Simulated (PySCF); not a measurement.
sulfur monoxide (OS), triplet, geometry from GFN2-xTB.

PySCF was given this input:
```python
from pyscf import gto, scf, mcscf
import numpy

mol = gto.Mole()
mol.atom = '''
    O    -0.00000000   -0.00000000   -0.97801093
    S     0.00000000    0.00000000    0.48900547
'''
mol.basis = 'def2-svp'
mol.spin = 2
mol.verbose = 3
mol.build()

mf = scf.ROHF(mol)
mf.kernel()
mc = mcscf.CASSCF(mf, 8, 8)
mc.fix_spin_(ss=2.0)
mc.kernel()
occ = numpy.linalg.eigvalsh(mc.fcisolver.make_rdm1(mc.ci, mc.ncas, mc.nelecas))[::-1]
ss = mc.fcisolver.spin_square(mc.ci, mc.ncas, mc.nelecas)[0]
print('natural occupations', occ.round(4), ' <S^2>', round(ss, 4))
```

### Question
Give the SCF-reference Mulliken (on the basis functions themselves) charges in atom order at the level CASSCF(8,8)/def2-SVP in PySCF.

### Answer
O1 -0.46, S2 0.46

### Question
What is the computed number of basis functions (CASSCF(8,8)/def2-SVP)?

### Answer
32

### Question
Estimate the nuclear repulsion energy that CASSCF(8,8)/def2-SVP returns for this input.

### Answer
46.1717 Eh

### Question
What SCF-reference dipole moment does CASSCF(8,8)/def2-SVP give?

### Answer
2.32 D

These values belong to the state on which the SCF converged, which isn't shown to be the lowest.
